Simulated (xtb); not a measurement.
Here is a job for xtb: the 3-hexyl cation as a triplet, which is an excited state (its ground state is a closed-shell singlet), at a fixed geometry that isn't relaxed for this state.
```
$ xtb mol.xyz --gfn 0 --chrg 1 --uhf 2 --json

# file mol.xyz
19

C     -2.22365079     0.70953404     0.25017021
C     -1.74987497    -0.60924037    -0.39374897
C     -0.34165507    -0.54364901    -0.83997967
C      0.78500871    -1.04060170    -0.02143664
C      1.96830218    -0.06167243     0.03185635
C      1.59622970     1.23481547     0.73872037
H     -1.62679024     0.93337737     1.13064456
H     -2.12218896     1.53063301    -0.45553397
H     -3.26743735     0.63117922     0.54592214
H     -1.87352048    -1.41183918     0.33789918
H     -2.40379414    -0.81670871    -1.24687253
H     -0.11717209    -0.05448142    -1.77331812
H      0.44039954    -1.25577448     0.99342040
H      1.16351161    -1.98728287    -0.43922555
H      2.29388972     0.15908079    -0.98682227
H      2.80203965    -0.53645198     0.55413859
H      0.77028189     1.71919203     0.22334346
H      1.29207285     1.03595780     1.76449397
H      2.44254933     1.91800254     0.75842048
```

Question: What does this run give for the partial charges in atom order, total energy?

Answer: 
The partial charges in atom order is C1 -0.41, C2 -0.06, C3 -0.17, C4 -0.11, C5 -0.13, C6 -0.38, H7 0.19, H8 0.20, H9 0.21, H10 0.14, H11 0.15, H12 0.18, H13 0.14, H14 0.15, H15 0.16, H16 0.16, H17 0.18, H18 0.19, H19 0.21 and the total energy is -36.145535 Ry.
